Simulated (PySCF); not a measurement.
**Atomic charges against the basis set**

Compound: C4H7NSi.
Numbering: `[CH:1]#[C:2][CH2:3][SiH2:4][N:5]=[CH2:6]` (hydrogens: H7 on C1; H8, H9 on C3; H10, H11 on Si4; H12, H13 on C6)

Structure used (PBE0-D3(BJ)/def2-SVP), in Å, numbered top down from 1:
```
atom  x, y, z in Å
C1     2.3147    0.2293   -1.2503
C2     1.8047    0.0353   -0.1679
C3     1.1316   -0.2056    1.0926
Si4   -0.6936   -0.6299    0.8157
N5    -1.4534    0.8092    0.1646
C6    -1.9195    0.9185   -1.0027
H7     2.7833    0.4043   -2.2006
H8     1.6132   -1.0293    1.6467
H9     1.1743    0.6890    1.7373
H10   -1.3331   -0.9345    2.1279
H11   -0.7971   -1.8151   -0.0984
H12   -2.3547    1.8760   -1.3468
H13   -1.9387    0.0984   -1.7532
```

PBE0 throughout (PySCF), one geometry, spherical d and f functions. One conformer (not necessarily the lowest) at the PBE0-D3(BJ)/def2-SVP geometry, without solvent, vibrations or thermal averaging. The first 7 of 11 kinds of atom are listed.

Mulliken charges (e):

```json
{"basis": "STO-3G", "functions": "41", "C1": "-0.154", "C2": "-0.051", "C3": "-0.320", "Si4": "+0.733", "N5": "-0.391", "C6": "-0.049", "H7": "+0.115"}
{"basis": "6-31G", "functions": "72", "C1": "-0.456", "C2": "+0.178", "C3": "-0.726", "Si4": "+0.846", "N5": "-0.541", "C6": "-0.112", "H7": "+0.272"}
{"basis": "pcSseg-0", "functions": "72", "C1": "-0.316", "C2": "-0.065", "C3": "-0.955", "Si4": "+1.054", "N5": "-0.802", "C6": "-0.091", "H7": "+0.274"}
{"basis": "6-31G*", "functions": "102", "C1": "-0.491", "C2": "+0.287", "C3": "-0.698", "Si4": "+0.609", "N5": "-0.409", "C6": "-0.140", "H7": "+0.230"}
{"basis": "cc-pVDZ", "functions": "123", "C1": "-0.414", "C2": "+0.261", "C3": "-0.183", "Si4": "+0.431", "N5": "-0.304", "C6": "+0.073", "H7": "+0.004"}
{"basis": "def2-SVP", "functions": "123", "C1": "-0.437", "C2": "+0.240", "C3": "-0.243", "Si4": "+0.551", "N5": "-0.357", "C6": "+0.057", "H7": "+0.040"}
{"basis": "aug-cc-pVDZ", "functions": "205", "C1": "+1.084", "C2": "-0.424", "C3": "+0.070", "Si4": "+0.101", "N5": "-0.528", "C6": "+0.665", "H7": "-0.662"}
{"basis": "6-311+G(2d,p)", "functions": "212", "C1": "-0.772", "C2": "+1.093", "C3": "-1.143", "Si4": "+0.706", "N5": "-0.352", "C6": "-0.176", "H7": "+0.156"}
{"basis": "def2-TZVP", "functions": "234", "C1": "-0.203", "C2": "-0.015", "C3": "-0.380", "Si4": "+0.335", "N5": "-0.277", "C6": "-0.100", "H7": "+0.172"}
{"basis": "cc-pVTZ", "functions": "282", "C1": "-0.226", "C2": "-0.007", "C3": "-0.250", "Si4": "+0.310", "N5": "-0.247", "C6": "-0.042", "H7": "+0.147"}
{"basis": "IGLO-III", "functions": "289", "C1": "-0.212", "C2": "-0.045", "C3": "-0.415", "Si4": "+0.905", "N5": "-0.539", "C6": "+0.009", "H7": "+0.148"}
{"basis": "pcSseg-2", "functions": "321", "C1": "-0.200", "C2": "+0.064", "C3": "-0.275", "Si4": "+0.735", "N5": "-0.437", "C6": "+0.095", "H7": "+0.051"}
```

IAO charges (e):

```csv
basis,functions,C1,C2,C3,Si4,N5,C6,H7
STO-3G,41,-0.183,-0.045,-0.519,+0.843,-0.416,-0.140,+0.157
6-31G,72,-0.257,-0.022,-0.543,+0.761,-0.472,-0.104,+0.198
pcSseg-0,72,-0.244,-0.024,-0.557,+0.777,-0.475,-0.087,+0.189
6-31G*,102,-0.254,-0.023,-0.555,+0.889,-0.515,-0.066,+0.193
cc-pVDZ,123,-0.262,-0.022,-0.553,+0.881,-0.505,-0.069,+0.196
def2-SVP,123,-0.255,-0.021,-0.553,+0.897,-0.506,-0.062,+0.190
aug-cc-pVDZ,205,-0.275,-0.021,-0.558,+0.887,-0.518,-0.071,+0.203
"6-311+G(2d,p)",212,-0.275,-0.021,-0.569,+0.920,-0.529,-0.070,+0.202
def2-TZVP,234,-0.274,-0.021,-0.572,+0.931,-0.530,-0.068,+0.202
cc-pVTZ,282,-0.273,-0.021,-0.569,+0.916,-0.524,-0.070,+0.202
IGLO-III,289,-0.276,-0.021,-0.572,+0.929,-0.530,-0.070,+0.203
pcSseg-2,321,-0.275,-0.020,-0.572,+0.928,-0.530,-0.068,+0.202
```

Hirshfeld charges (e):

```tsv
basis	functions	C1	C2	C3	Si4	N5	C6	H7
STO-3G	41	-0.119	-0.072	-0.056	+0.457	-0.249	+0.029	+0.075
6-31G	72	-0.138	-0.048	-0.116	+0.357	-0.255	+0.034	+0.095
pcSseg-0	72	-0.133	-0.051	-0.118	+0.384	-0.236	+0.028	+0.091
6-31G*	102	-0.140	-0.048	-0.118	+0.344	-0.243	+0.042	+0.096
cc-pVDZ	123	-0.137	-0.046	-0.130	+0.365	-0.223	+0.033	+0.091
def2-SVP	123	-0.136	-0.044	-0.133	+0.372	-0.227	+0.034	+0.090
aug-cc-pVDZ	205	-0.133	-0.047	-0.148	+0.379	-0.243	+0.026	+0.090
6-311+G(2d,p)	212	-0.134	-0.052	-0.143	+0.380	-0.247	+0.031	+0.090
def2-TZVP	234	-0.136	-0.047	-0.143	+0.373	-0.240	+0.031	+0.090
cc-pVTZ	282	-0.136	-0.045	-0.142	+0.371	-0.236	+0.030	+0.090
IGLO-III	289	-0.136	-0.049	-0.145	+0.376	-0.239	+0.026	+0.089
pcSseg-2	321	-0.134	-0.046	-0.148	+0.380	-0.243	+0.028	+0.089
```

ESP-fitted charges (e):

```json
{"basis": "STO-3G", "functions": "41", "C1": "-0.389", "C2": "+0.195", "C3": "-0.569", "Si4": "+0.742", "N5": "-0.497", "C6": "+0.176", "H7": "+0.218"}
{"basis": "6-31G", "functions": "72", "C1": "-0.575", "C2": "+0.306", "C3": "-0.693", "Si4": "+0.792", "N5": "-0.684", "C6": "+0.324", "H7": "+0.323"}
{"basis": "pcSseg-0", "functions": "72", "C1": "-0.586", "C2": "+0.321", "C3": "-0.819", "Si4": "+0.928", "N5": "-0.700", "C6": "+0.303", "H7": "+0.334"}
{"basis": "6-31G*", "functions": "102", "C1": "-0.557", "C2": "+0.236", "C3": "-0.556", "Si4": "+0.647", "N5": "-0.540", "C6": "+0.216", "H7": "+0.324"}
{"basis": "cc-pVDZ", "functions": "123", "C1": "-0.541", "C2": "+0.194", "C3": "-0.466", "Si4": "+0.591", "N5": "-0.495", "C6": "+0.212", "H7": "+0.318"}
{"basis": "def2-SVP", "functions": "123", "C1": "-0.552", "C2": "+0.229", "C3": "-0.542", "Si4": "+0.660", "N5": "-0.540", "C6": "+0.254", "H7": "+0.318"}
{"basis": "aug-cc-pVDZ", "functions": "205", "C1": "-0.602", "C2": "+0.262", "C3": "-0.538", "Si4": "+0.640", "N5": "-0.532", "C6": "+0.215", "H7": "+0.337"}
{"basis": "6-311+G(2d,p)", "functions": "212", "C1": "-0.609", "C2": "+0.257", "C3": "-0.539", "Si4": "+0.639", "N5": "-0.537", "C6": "+0.206", "H7": "+0.344"}
{"basis": "def2-TZVP", "functions": "234", "C1": "-0.605", "C2": "+0.252", "C3": "-0.522", "Si4": "+0.636", "N5": "-0.519", "C6": "+0.200", "H7": "+0.341"}
{"basis": "cc-pVTZ", "functions": "282", "C1": "-0.594", "C2": "+0.246", "C3": "-0.522", "Si4": "+0.637", "N5": "-0.514", "C6": "+0.198", "H7": "+0.337"}
{"basis": "IGLO-III", "functions": "289", "C1": "-0.597", "C2": "+0.247", "C3": "-0.522", "Si4": "+0.638", "N5": "-0.527", "C6": "+0.210", "H7": "+0.337"}
{"basis": "pcSseg-2", "functions": "321", "C1": "-0.608", "C2": "+0.266", "C3": "-0.561", "Si4": "+0.684", "N5": "-0.556", "C6": "+0.231", "H7": "+0.341"}
```

Problem. Which scheme is steadiest as the basis changes?

Solution. Largest range over the bases for any column: Hirshfeld 0.11 e, IAO 0.17 e, ESP-fitted 0.35 e, Mulliken 1.86 e. Hirshfeld charges move least and Mulliken charges most, counted in e. Without the minimal STO-3G basis the ranges are Hirshfeld 0.04, IAO 0.17, ESP-fitted 0.35, Mulliken 1.86 e.

Problem. How much do the charges still move between the two largest bases, IGLO-III and pcSseg-2?

Solution. At most, over all atoms: Mulliken 0.170 e, IAO 0.002 e, Hirshfeld 0.004 e, ESP-fitted 0.046 e.

Problem. What do the same runs give for the total energy, the frontier levels and the dipole moment?

Solution. 
```csv
basis,energy (Eh),HOMO (eV),LUMO (eV),μ (D)
STO-3G,-494.4621,-4.14,2.81,1.30
6-31G,-500.2976,-6.76,-0.58,1.23
pcSseg-0,-499.5972,-6.88,-0.74,1.36
6-31G*,-500.3923,-6.97,-0.59,0.94
cc-pVDZ,-500.4246,-6.99,-0.69,0.81
def2-SVP,-500.1729,-7.06,-0.79,0.93
aug-cc-pVDZ,-500.4388,-7.17,-1.03,0.88
"6-311+G(2d,p)",-500.4900,-7.22,-1.06,0.93
def2-TZVP,-500.5092,-7.19,-0.98,0.88
cc-pVTZ,-500.5048,-7.15,-0.91,0.86
IGLO-III,-500.5141,-7.22,-1.04,0.90
pcSseg-2,-500.5161,-7.21,-1.04,0.94
```

The dipole is fixed by the density alone, so its range of 0.55 D shows that the density itself changes with the basis, not only its division among atoms.

Timing: 12 timed runs behind this (inputs of 13 atoms) took 3.7 to 49 s of wall time each (median 17 s), on one thread of Arm Neoverse V1. Among them: PBE0/STO-3G NMR shielding, 3.7 s; PBE0/6-31G NMR shielding, 7.2 s; PBE0/def2-SVP NMR shielding, 9.9 s; PBE0/aug-cc-pVDZ NMR shielding, 23 s; PBE0/cc-pVTZ NMR shielding, 35 s; PBE0/pcSseg-2 NMR shielding, 49 s. Each time covers all that its run computed. The hosts were shared, so the times are rough.
